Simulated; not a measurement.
Task: These are the eigenvalues of the occupied orbitals of an atom or ion with whole-number occupations (eV). Calculated with a radial shooting solver on a logarithmic mesh with Libxc functionals: scalar-relativistic Kohn-Sham, PBE, spin-polarised, spherical densities, finite nucleus; Fermi nuclear charge, rms radius of each element as measured or else 0.836 A^(1/3) + 0.57 fm.

1s up: -119500.7
1s down: -119500.7
2s up: -22825.95
2s down: -22824.84
2p up: -18988.14
2p down: -18987.20
3s up: -6132.963
3s down: -6132.489
3p up: -5069.478
3p down: -5068.960
3d up: -4160.125
3d down: -4159.287
4s up: -1912.375
4s down: -1911.374
4p up: -1563.539
4p down: -1562.601
4d up: -1217.433
4d down: -1216.305
4f up: -853.3120
4f down: -852.0823
5s up: -760.1648
5s down: -754.7670
5p up: -643.9313
5p down: -637.7615
5d up: -518.9761

Which element is it, and in what charge state? The configuration may be excited. Open shells, if any, are filled with parallel spins first.

Result: Z = 93, neptunium, charge +21: Np21+ in [Xe] 4f14 5d4. The list shows which subshells hold electrons but not how many an open one holds; the 1s level, -4391.6 hartree, gives Z - s = 93.7 by -(Z - s)^2/2, which with screening and relativity narrows Z to a few neighbours, and the depths of the outer levels then fix element, charge and occupations together.

Cost: the run behind this took 0.23 s on one thread (processor not recorded).
